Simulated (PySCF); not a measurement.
The aim was a calculation of B2O2, charge -1, doublet, at a GFN2-xTB geometry (a state made from the parent by changing its charge; the spin is typed, not shown lowest) (with the correct input its highest filled SCF level lies just above zero, so its values depend strongly on the basis, on diffuse functions most of all) with PySCF with CAMB3LYP/6-31+G*.

The PySCF input:
```python
from pyscf import gto, scf, dft

mol = gto.Mole()
mol.atom = '''
    O    -0.000000   -0.000000   -2.027445
    B    -0.000000   -0.000000   -0.763539
    B     0.000000    0.000000    0.763539
    O     0.000000    0.000000    2.027445
'''
mol.basis = '6-31+g*'
mol.charge = -1
mol.spin = 1
mol.verbose = 4
mol.build()

mf = dft.UKS(mol)
mf.xc = 'camb3lyp'
mf.omega = 0
mf.kernel()
```

Output, abridged:

```
PySCF version 2.14.0

[INPUT] verbose = 4
[INPUT] num. atoms = 4
[INPUT] num. electrons = 27
[INPUT] charge = -1
[INPUT] spin (= nelec alpha-beta = 2S) = 1
[INPUT] symmetry False subgroup None
[INPUT] Mole.unit = angstrom
[INPUT] Symbol           X                Y                Z      unit          X                Y                Z       unit  Magmom
[INPUT]  1 O      0.000000000000   0.000000000000  -2.027445000000 AA    0.000000000000   0.000000000000  -3.831315782619 Bohr   0.0
[INPUT]  2 B      0.000000000000   0.000000000000  -0.763539000000 AA    0.000000000000   0.000000000000  -1.442879595424 Bohr   0.0
[INPUT]  3 B      0.000000000000   0.000000000000   0.763539000000 AA    0.000000000000   0.000000000000   1.442879595424 Bohr   0.0
[INPUT]  4 O      0.000000000000   0.000000000000   2.027445000000 AA    0.000000000000   0.000000000000   3.831315782619 Bohr   0.0

nuclear repulsion = 65.6783634354046
number of shells = 32
number of NR pGTOs = 124
number of NR cGTOs = 72
basis = 6-31+g*
ecp = {}

******** <class 'pyscf.dft.uks.UKS'> ********
method = UKS
initial guess = minao
damping factor = 0
level_shift factor = 0
DIIS = <class 'pyscf.scf.diis.CDIIS'>
diis_start_cycle = 1
diis_space = 8
diis_damp = 0
SCF conv_tol = 1e-09
SCF conv_tol_grad = None
SCF max_cycles = 50
direct_scf = True
direct_scf_tol = 1e-13
number electrons alpha = 14  beta = 13
XC library pyscf.dft.libxc version 7.1.2
    S. Lehtola, C. Steigemann, M. J. T. Oliveira, and M. A. L. Marques,  SoftwareX 7, 1–5 (2018)
XC functionals = camb3lyp
    T. Yanai, D. P. Tew, and N. C. Handy,  Chem. Phys. Lett. 393, 51 (2004)
radial grids:
    Treutler-Ahlrichs [JCP 102, 346 (1995); DOI:10.1063/1.469408] (M4) radial grids

becke partition: Becke, JCP 88, 2547 (1988); DOI:10.1063/1.454033
pruning grids: <function nwchem_prune>
grids dens level: 3
symmetrized grids: False
atomic radii adjust function: <function treutler_atomic_radii_adjust>
small_rho_cutoff = 0
Set gradient conv threshold to 3.16228e-05
tot grids = 56256
init E= -209.353620562617

cycle= 1 E= -208.915103652919  delta_E= 0.439  |g|=  1.1  |ddm|= 1.89
cycle= 2 E= -208.382578465801  delta_E= 0.533  |g|= 1.57  |ddm|= 1.71
cycle= 3 E= -209.420273294265  delta_E= -1.04  |g|= 0.0745  |ddm|= 1.12
cycle= 4 E= -209.423532112312  delta_E= -0.00326  |g|= 0.0124  |ddm|= 0.117
cycle= 5 E= -209.42366650257  delta_E= -0.000134  |g|= 0.00354  |ddm|= 0.02
cycle= 6 E= -209.423682893776  delta_E= -1.64e-05  |g|= 0.00149  |ddm|= 0.00581
cycle= 7 E= -209.423687229244  delta_E= -4.34e-06  |g|= 0.000706  |ddm|= 0.00327
cycle= 8 E= -209.423688641639  delta_E= -1.41e-06  |g|= 0.000318  |ddm|= 0.00215
cycle= 9 E= -209.423689129882  delta_E= -4.88e-07  |g|= 0.000146  |ddm|= 0.00145
cycle= 10 E= -209.423689232155  delta_E= -1.02e-07  |g|= 5.01e-05  |ddm|= 0.000743
cycle= 11 E= -209.423689242169  delta_E= -1e-08  |g|= 2.45e-05  |ddm|= 0.000189
cycle= 12 E= -209.423689244154  delta_E= -1.99e-09  |g|= 9.89e-06  |ddm|= 9.64e-05
cycle= 13 E= -209.423689244247  delta_E= -9.31e-11  |g|= 1.76e-06  |ddm|= 1.98e-05
Extra cycle  E= -209.423689244252  delta_E= -4.15e-12  |g|= 1.23e-06  |ddm|= 2.74e-06
converged SCF energy = -209.423689244252  <S^2> = 0.75509927  2S+1 = 2.0050928
```

Problem. What went wrong, and how is it mended?

Solution. mf.omega = 0 was set on a range-separated functional. The run ends without an error, but with the wrong result: -209.42369 Eh against -200.17415 Eh for the correct input (-9.25 Eh). The sign is the far too low total energy; <S^2> hardly moves (0.755 against 0.753) and gives no warning. Mend: drop the line.
```diff
 mf.xc = 'camb3lyp'
-mf.omega = 0
 mf.kernel()
```
